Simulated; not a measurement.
Calculated with an electronic-structure code (gas phase, PBE0-D4/def2-TZVP geometries, no zero-point term in ΔE). CCSD(T)/CBS adds triple-zeta CCSD(T) − MP2 to the extrapolated MP2 energy (def2 sets, frozen cores). This one scheme is used for every species. Functionals use def2-TZVPP. B3LYP here is the variant with VWN-RPA as its local correlation; programs differ in this. def2 core potentials past Kr. For In outer-core shells are correlated without core-valence functions, which leaves a few kJ/mol of doubt a bond. One conformer a species, not always the lowest.

Reaction (ligand exchange at the In–O bond): `[SiH3][O][In]([Cl])[Cl]` + CH₃SH → `C[S][In]([Cl])[Cl]` + `O[SiH3]`

`[SiH3][O][In]([Cl])[Cl]`:

```xyz
8

Si    0.662   -0.943    1.003
O    -0.043    0.470    0.567
In   -0.800    1.239   -1.057
Cl   -0.817    0.013   -2.998
Cl   -1.650    3.361   -0.950
H     0.817   -1.851   -0.168
H    -0.175   -1.622    2.027
H     2.006   -0.667    1.576
```

CH₃SH:

```xyz
6

C    -0.086    0.482   -0.044
S     0.187   -1.059    0.858
H     0.776    0.745   -0.655
H    -0.225    1.255    0.712
H    -0.984    0.432   -0.658
H     0.330   -1.855   -0.213
```

`C[S][In]([Cl])[Cl]`:

Cartesian coordinates in Å:
```
C -0.891 -0.794 0.934
S 0.816 -1.109 0.381
In 1.175 0.739 -1.023
Cl -0.532 2.283 -1.299
Cl 3.128 1.150 -2.175
H -1.588 -0.786 0.098
H -1.141 -1.622 1.597
H -0.966 0.140 1.488
```

`O[SiH3]`:

Z-matrix (Å, degrees):
```
Si
O 1 1.648
H 1 1.489 2 111.7
H 1 1.489 2 111.7 3 120.9
H 1 1.481 2 105.9 3 -119.6
H 2 0.957 1 117.9 3 -60.5
```

```
             level  ΔE (kJ/mol)
            PBE-D4        -61.5
           PBE0-D4        -61.0
        r2SCAN0-D4        -57.9
              PBE0        -59.5
             B3LYP        -52.2
           LC-ωPBE        -46.4
RPA@PBE/def2-TZVPP        -43.2
     HF/def2-TZVPP        -42.0
```

Task: What does CCSD(T)/CBS give? (Best estimate.)

Result: Computed: -49.4 kJ/mol. The listed levels differ from it by -12.1, -11.6, -8.5, -10.1, -2.8, 3.0, 6.2, 7.4 kJ/mol.

Largest T1 diagnostic among the species: 0.014.

In def2-TZVPP, CCSD(T) changes the Hartree–Fock value by −6.0 kJ/mol (the triples alone add −1.3 kJ/mol) and MP2 changes it by −11.5 kJ/mol. Leaving LDA and LC-ωPBE aside and taking each functional with its dispersion term where it has one, the values, not all of them listed here, spread over 13.6 kJ/mol, from PBE-D4 to ωB97X-V. LDA lies −5.7 kJ/mol from PBE without D4.

CCSD(T)/CBS has its own doubt, a few kJ/mol and more with outer-core shells, so smaller differences from it don't rank the levels.

Wall times of runs on species here (6 to 8 atoms): PBE-D4/def2-TZVPP single point (4 runs), 0.4 to 2.9 s each; PBE0-D4/def2-TZVPP single point (4 runs), 0.35 to 4.4 s each; r2SCAN0-D4/def2-TZVPP single point (4 runs), 0.6 to 7.5 s each; wB97X-V/def2-TZVPP single point (4 runs), 0.9 to 10 s each; PBE0-D4/def2-TZVP vibrational analysis (4 runs), 7.5 s to 2.8 min each; CCSD(T)/def2-TZVPP single point (4 runs), 1.4 s to 3.8 min each. They ran on 2 to 4 threads of Arm Neoverse V2 or Intel Xeon 6975P-C (where recorded). Some hosts were shared with other jobs. The program was a development build.
